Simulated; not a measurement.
Question: Cf III, 96 electrons, occupied as [Hg] 5f10 6p4 6d2 (not the ground configuration). All-electron calculation, Dirac Kohn-Sham, PBEsol, spin-unpolarised, spherical densities, finite nucleus; open shells fill j = l - 1/2 first; Fermi nuclear charge, rms radius 5.84 fm (estimated from 0.836 A^(1/3) + 0.57 fm). Program: a radial shooting solver on a logarithmic mesh with Libxc functionals. Some entries of the table are withheld. Estimate them.

| orbital | occ. | eigenvalue (hartree) | <1/r> (bohr^-1) | r(max) (bohr) |
|---|---|---|---|---|
| 1s1/2 | 2 | -4964.247 | 137.7 | 0.007216 |
| 2s1/2 | 2 | -950.6914 | 35.36 | 0.04399 |
| 2p1/2 | 2 | -920.1671 | 35.40 | 0.03075 |
| 2p3/2 | 4 | -726.7472 | 24.53 | 0.04050 |
| 3s1/2 | 2 | -245.2221 | 12.77 | 0.1246 |
| 3p1/2 | 2 | -230.9706 | 12.69 | 0.1148 |
| 3p3/2 | 4 | -185.6729 | 9.807 | 0.1340 |
| 3d3/2 | 4 | -163.0766 | 9.712 | 0.1025 |
| 3d5/2 | 6 | -154.2354 | 9.170 | 0.1075 |
| 4s1/2 | 2 | (1) | 5.480 | 0.2765 |
| 4p1/2 | 2 | -58.56038 | 5.376 | 0.2716 |
| 4p3/2 | 4 | -46.37531 | 4.386 | 0.3082 |
| 4d3/2 | 4 | -35.87426 | 4.212 | 0.2949 |
| 4d5/2 | 6 | -33.68670 | 4.021 | 0.3051 |
| 4f5/2 | 6 | -19.84639 | 3.778 | 0.2556 |
| 4f7/2 | 8 | -19.24688 | 3.706 | 0.2599 |
| 5s1/2 | 2 | (2) | 2.479 | 0.5648 |
| 5p1/2 | 2 | -12.64868 | 2.368 | 0.5770 |
| 5p3/2 | 4 | -9.54818 | 1.990 | 0.6506 |
| 5d3/2 | 4 | -5.58329 | 1.770 | 0.6918 |
| 5d5/2 | 6 | -5.12299 | 1.694 | 0.7151 |
| 6s1/2 | 2 | -2.73273 | 1.036 | 1.188 |
| 6p1/2 | 2 | -1.92844 | 0.9220 | 1.286 |
| 6p3/2 | 2 | -1.43198 | 0.7624 | 1.494 |
| 5f5/2 | 6 | -0.85698 | 1.173 | 0.8636 |
| 5f7/2 | 4 | -0.79553 | 1.138 | 0.8817 |
| 6d3/2 | 2 | -0.58282 | 0.5172 | 2.006 |
| 6d5/2 | 0 | -0.54917 | 0.4909 | 2.106 |

Answer: 
(1) 4s1/2 eigenvalue (hartree): -65.17034
(2) 5s1/2 eigenvalue (hartree): -15.34953

Timing: the run behind this took 0.2 s (wall time) on one thread (processor not recorded).
